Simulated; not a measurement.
Start from `CO[SiH](Br)OC` and change one atom or group to get `CO[SiH2]OC`.

PBE0-D4/def2-TZVP geometries, multiplicity 1. Each molecule was computed in one conformer, which needn't be the lowest.

Scalar relativity is left out up to krypton. Spin–orbit coupling is left out; it splits and shifts lone-pair levels of the heavy atoms by tenths of an eV.

```csv
property,`CO[SiH](Br)OC`
HOMO energy (ωB97M-V/def2-TZVPP) / eV,-10.66
HOMO energy (PBE/def2-TZVPP) / eV,-7.00
size of the dipole moment (B3LYP/def2-TZVPP) / D,1.05
size of the dipole moment (ωB97M-V/def2-TZVPP) / D,1.05
HOMO energy (B3LYP/def2-TZVPP) / eV,-8.15
LUMO energy (ωB97M-V/def2-TZVPP) / eV,2.42
```

Question: What does the change do to each property? (Estimate.)

Answer: the program gave:
| property | `CO[SiH2]OC` | shift |
| --- | --- | --- |
| HOMO energy (ωB97M-V/def2-TZVPP) / eV | -10.67 | -0.01 |
| HOMO energy (PBE/def2-TZVPP) / eV | -6.68 | 0.32 |
| size of the dipole moment (B3LYP/def2-TZVPP) / D | 1.08 | 0.03 |
| size of the dipole moment (ωB97M-V/def2-TZVPP) / D | 1.11 | 0.06 |
| HOMO energy (B3LYP/def2-TZVPP) / eV | -8.01 | 0.14 |
| LUMO energy (ωB97M-V/def2-TZVPP) / eV | 2.48 | 0.06 |

Dipoles are sizes alone; their direction can turn.

B3LYP here is the variant with VWN-RPA as its local correlation; programs differ in this.

Positive LUMOs are unbound, so they and the gaps depend on the basis.

Wall times of runs on species here (13 atoms): PBE0-D4/def2-TZVPP single point (2 runs), 3.3 to 4.7 s each on 2 to 4 threads, plus one NVIDIA H100 GPU for one of the runs; PBE0-D4/def2-TZVP vibrational analysis, 3.4 min on 4 threads. They ran on AMD EPYC 7R13 or Intel Xeon Platinum 8259CL. The hosts and some GPUs were shared, and the program was a development build.
